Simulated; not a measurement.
Basis sets compared for CdMe(CN) (C2H3CdN). The state is a singlet with charge 0. Geometry PBE-D4/def2-SVP. The program on 4 threads of Arm Neoverse V2 on a shared host; times are rough, and most runs start from earlier orbitals.

Cartesian coordinates in Å:
```
Cd -0.065 0.187 -0.566
C 0.165 -0.467 1.415
H -0.412 -1.397 1.581
H -0.200 0.310 2.116
H 1.233 -0.666 1.628
C -0.295 0.835 -2.532
N -0.427 1.198 -3.642
```

In the def2 sets Cd takes a core potential; there is no spin–orbit coupling.

Binding counts from free atoms (Cd singlet, C triplet, H doublet, N quartet) in the same basis, without a counterpoise term.

| level | functions | energy (Eh) | HOMO (eV) | LUMO (eV) | binding per atom (eV) | wall time |
| --- | --- | --- | --- | --- | --- | --- |
| PBE-D4/def2-SVP | 88 | -300.2094 | -7.16 | -1.75 | 3.88 | 0.65 s |
| PBE0-D4/def2-SVP | 88 | -300.2062 | -8.41 | -1.04 | 3.77 | 0.7 s |

Q: Estimate the rows for PBE-D4/def2-TZVP, PBE0-D4/def2-TZVP.

A: 
| level | functions | energy (Eh) | HOMO (eV) | LUMO (eV) | binding per atom (eV) | wall time |
| --- | --- | --- | --- | --- | --- | --- |
| PBE-D4/def2-TZVP | 151 | -300.4048 | -7.29 | -1.90 | 3.86 | 0.95 s |
| PBE0-D4/def2-TZVP | 151 | -300.3975 | -8.49 | -1.15 | 3.75 | 1.3 s |
